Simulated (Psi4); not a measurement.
Input for Psi4:
```
memory 2 GB

molecule mol {
0 2
C     1.010045   -0.591413    0.018048
C     2.396231   -0.098797   -0.000171
C     0.024378    0.593068   -0.015337
H     0.814359   -1.169538    0.923615
H     0.809536   -1.218372   -0.854187
Cl   -1.663547    0.014864   -0.000389
H     2.867452    0.161315   -0.927701
H     2.899853    0.147328    0.913810
H     0.152036    1.229211    0.859764
H     0.153137    1.180222   -0.923928
}

set {
  basis pcseg-1
  reference uhf
  freeze_core true
}

energy('mp2')
print_variables()
```

Task: What does this run give for the total energy, nuclear repulsion energy, MP2 correlation energy, SCF-reference <S^2>?

Result: 
```json
{
  "total_energy": "-577.018883 Ha",
  "nuclear_repulsion_energy": "150.7950 Eh",
  "MP2 correlation energy": "-0.5341 Eh",
  "SCF-reference <S^2>": "0.761"
}
```

These values belong to the state on which the SCF converged, which isn't shown to be the lowest.
